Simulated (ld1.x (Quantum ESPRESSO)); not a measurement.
**Scattering properties, TM potential for lanthanum (La)**

- Element: La (Z = 57)
- Generator: ld1.x (Quantum ESPRESSO) 7.5
- Type: norm-conserving Troullier–Martins (Kleinman–Bylander form)
- Functional: LDA (PZ)
- Relativity: non-relativistic
- Frozen core: [Kr] 4d10
- Valence charge: 11
- Reference configuration: 4f0 5s2 5p6 5d1 6s2 6p0
- Partial waves: 5s (bound): rc 2.60 bohr; 5p (bound): rc 2.25 bohr; 4f (bound, empty): rc 0.80 bohr; 5d (bound): rc 2.90 bohr
- Local potential: the d channel
- Core correction: a·sin(br)/r model core inside 0.65 bohr

Occupied shells without a wave of their own: 6s. They enter only through the test configuration that unscreens the potential, and ld1.x also counts them in the model core charge.

The phase is arctan(r·u′/u) with u = r·R(r), unwrapped; energies in Ry, scanned from -5 to 5 Ry. A pole is an energy at which the radial function vanishes at the test radius. The pseudo phase is shifted by a multiple of π to meet the all-electron one at the reference energy, and phase errors are pseudo minus all-electron; the curves can meet again beyond the range given. Levels narrower than the energy grid can be missing from the lists of poles.

```csv
channel,radius (bohr),reference energy (Ry),"poles, all-electron","poles, pseudo",unbroken range about the reference energy with phases within 0.05 rad,phase error 1 Ry above the reference energy (rad)
s,3.16,-2.65,"-2.56, 2.64","-2.56, 2.62",below -0.2,+0.002
p,3.16,-1.65,"-1.46, 3.56","-1.47, -0.18",below -1.0,-0.330
d,3.16,-0.28,0.40,0.39,below 2.0,-0.003
f,3.16,-0.59,"-0.56, 2.79","-0.56, 3.27",below 0.6,+0.022
```

Note: ghost state, extra bound levels that the all-electron valence spectrum of the same l lacks: p at -6.4 eV. A true bound ghost makes a file unfit for plane-wave use. ld1.x takes every shell without a wave as core, so the model core holds the 6s electrons as well and exchange and correlation see them twice. This cancels in the reference configuration, but the file is broken for other ones, and its errors say nothing about a proper core correction.

Phases in the d channel:

```csv
E (Ry),all-electron,pseudo
-5.00,1.424,1.424
-4.74,1.420,1.419
-4.48,1.415,1.415
-4.22,1.409,1.409
-3.96,1.404,1.403
-3.70,1.397,1.397
-3.44,1.389,1.389
-3.18,1.381,1.381
-2.92,1.371,1.371
-2.66,1.359,1.359
-2.40,1.345,1.345
-2.14,1.327,1.327
-1.88,1.304,1.304
-1.62,1.273,1.273
-1.36,1.227,1.227
-1.10,1.152,1.151
-0.84,1.002,1.001
-0.58,0.571,0.570
-0.32,-0.652,-0.652
-0.06,-1.290,-1.290
0.20,-1.492,-1.492
0.46,-1.591,-1.593
0.72,-1.659,-1.661
0.98,-1.715,-1.719
1.24,-1.772,-1.779
1.50,-1.840,-1.853
1.76,-1.934,-1.959
2.02,-2.090,-2.146
2.28,-2.402,-2.555
2.54,-3.083,-3.381
2.80,-3.845,-4.030
3.06,-4.217,-4.311
3.32,-4.391,-4.448
3.58,-4.488,-4.528
3.84,-4.550,-4.582
4.10,-4.594,-4.620
4.36,-4.627,-4.651
4.62,-4.653,-4.676
4.88,-4.676,-4.698
```

Run time: the calculation behind this took 1.6 s of wall time on one thread (processor not recorded).
